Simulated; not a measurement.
Program: an electronic-structure code.

The input (input.yaml):

```yaml
crystal:
  periodic: [false, false, false]
  atoms:
    - { symbol: Ga, position_ang: [-0.498816, -0.522258, -0.177136] }
    - { symbol: Se, position_ang: [0.751446, 1.462381, -0.419193] }
    - { symbol: H, position_ang: [-0.191133, -1.460893, 1.053479] }
    - { symbol: H, position_ang: [-1.582355, -0.759896, -1.299589] }
    - { symbol: H, position_ang: [1.570757, 1.207066, 0.80104] }
magnetization:
  spin_polarized: true
basis:
  gaussian: { orbitals: def2-mTZVP }
hamiltonian:
  xc: revpbe
neb:
  order_check: false
  images: 5
  f_tol: 0.03
  max_iterations: 8
  initial_path: linear
  final_atoms:
    - { symbol: Ga, position_ang: [-0.498816, -0.522258, -0.177136] }
    - { symbol: Se, position_ang: [0.751446, 1.462381, -0.419193] }
    - { symbol: H, position_ang: [-0.191133, -1.460893, 1.053479] }
    - { symbol: H, position_ang: [-1.582355, -0.759896, -1.299589] }
    - { symbol: H, position_ang: [1.570757, 1.207066, 0.80104] }
```

Command:

```bash
$ dft run input.yaml --threads 2 --pin off --max-ram 3072MiB --backend cpu --events-out ev --progress --plain --runs-dir out
```

**Question.** What does the program answer?

**Answer.** The input was rejected before any iteration.

```
Error: invalid value for `neb.final_atoms`: is identical to crystal.atoms — the two endpoints must differ for a path to exist
```

Cost: the revPBE/def2-mTZVP path search behind this (5 atoms in its input) lasted 0.02 s of wall time on 2 threads of Arm Neoverse V2. The host was shared with other jobs. The program was a development build.
